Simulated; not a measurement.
Species: O2+. Configuration: [He] 2s2 2p2 (the NIST ground configuration).

Method: scalar-relativistic Kohn-Sham, r2SCAN, spin-polarised, spherical densities, finite nucleus; open shells are filled with parallel spins first; meta-GGA in the generalised Kohn-Sham scheme; Fermi nuclear charge, rms radius 2.6991 fm; computed with a radial shooting solver on a logarithmic mesh with Libxc functionals.

Energy parts (hartree):
| part | energy |
|---|---|
| total | -73.28197 |
| kinetic | 73.24481 |
| electron-nucleus | -165.93765 |
| Hartree | 26.83199 |
| exchange-correlation | -7.42112 |

Orbitals (lengths in bohr, moments of r in powers of bohr; <r^-3> diverges for s and p1/2; r(max) is where P^2 peaks):
orbital,occ.,eigenvalue (hartree),r(max),<r^-3>,<r>,<r^4>
1s up,1,-20.72210,0.1292,-,0.1994,0.007608
1s down,1,-20.63760,0.1290,-,0.1984,0.007376
2s up,1,-2.27687,0.8257,-,1.016,2.682
2s down,1,-2.04677,0.8443,-,1.050,3.118
2p up,2,-1.68160,0.7391,7.331,0.9855,3.026
2p down,0,-1.44223,0.7747,6.681,1.040,3.812

The highest occupied level is 2p up at -45.759 eV. The spin density at the nucleus is 0.050 e/bohr^3 (1s -0.953, 2s 1.003). Summed over all electrons, <r^2> = 5.050 bohr^2, which gives a Langevin (diamagnetic) susceptibility term of -4 x 10^-6 cm^3/mol. The density falls to 0.001 e/bohr^3 at r = 2.55 bohr. Spin moment in Bohr magnetons: 2.

Timing: the run behind this took 0.09 s of wall time on one thread (processor not recorded).
